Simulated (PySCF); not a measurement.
Al2(mu-OMe)2(F)4 (C2H6Al2F4O2), SMILES [F][Al]([O]C)[F].[F][Al]([O]C)[F] (of the two monomers; the molecule is their bridged dimer), neutral, multiplicity 1. Atoms are numbered in the order given.

```xyz
16

Al     0.0000     0.0000     1.3799
Al     0.0000     0.0000    -1.3799
O     -0.3989    -1.1388     0.0000
C     -0.4220    -2.5723     0.0000
H      0.0985    -2.9447     0.8940
H     -1.4633    -2.9255     0.0000
H      0.0985    -2.9447    -0.8940
F      1.2874    -0.5975     2.2462
F     -1.2874     0.5975     2.2462
O      0.3989     1.1388     0.0000
C      0.4220     2.5723     0.0000
H     -0.0985     2.9447    -0.8940
H     -0.0985     2.9447     0.8940
H      1.4633     2.9255     0.0000
F      1.2874    -0.5975    -2.2462
F     -1.2874     0.5975    -2.2462
```
Charge 0, spin multiplicity 1.

Geometry optimised at B3LYP-D3(BJ)/def2-SVP. The isomer is the one that the SMILES or the coordinates give; other isomers of the formula were not compared. The values are those of a single conformer.

The numbers are results of PBE/def2-SVP in PySCF, not measurements.

ESP charges are fitted to the potential on shells at 1.4 to 2.0 van der Waals radii. Atomic charges (e):

| atom | Löwdin | Mulliken | IAO | meta-Löwdin | ESP fit |
|---|---|---|---|---|---|
| Al1 | 0.35 | 0.92 | 1.39 | 1.23 | [?] |
| Al2 | 0.35 | 0.92 | 1.39 | 1.23 | [?] |
| O3 | -0.15 | -0.57 | -0.60 | -0.56 | [?] |
| C4 | 0.09 | 0.15 | -0.19 | -0.08 | [?] |
| H5 | 0.04 | 0.06 | 0.15 | 0.12 | 0.15 |
| H6 | 0.03 | 0.06 | 0.15 | 0.12 | 0.16 |
| H7 | 0.04 | 0.06 | 0.15 | 0.12 | 0.15 |
| F8 | -0.20 | -0.35 | -0.53 | -0.47 | -0.44 |
| F9 | -0.20 | -0.35 | -0.53 | -0.47 | -0.44 |
| O10 | -0.15 | -0.57 | -0.60 | -0.56 | [?] |
| C11 | 0.09 | 0.15 | -0.19 | -0.08 | [?] |
| H12 | 0.04 | 0.06 | 0.15 | 0.12 | 0.15 |
| H13 | 0.04 | 0.06 | 0.15 | 0.12 | 0.15 |
| H14 | 0.03 | 0.06 | 0.15 | 0.12 | 0.16 |
| F15 | -0.20 | -0.35 | -0.53 | -0.47 | -0.44 |
| F16 | -0.20 | -0.35 | -0.53 | -0.47 | -0.44 |

Problem. What belongs in the gaps? (The exact figures need the calculation; the answer reports its results.)

Solution. 
- Al1, ESP fit: 1.13
- Al2, ESP fit: 1.13
- O3, ESP fit: -0.44
- C4, ESP fit: -0.27
- O10, ESP fit: -0.44
- C11, ESP fit: -0.27
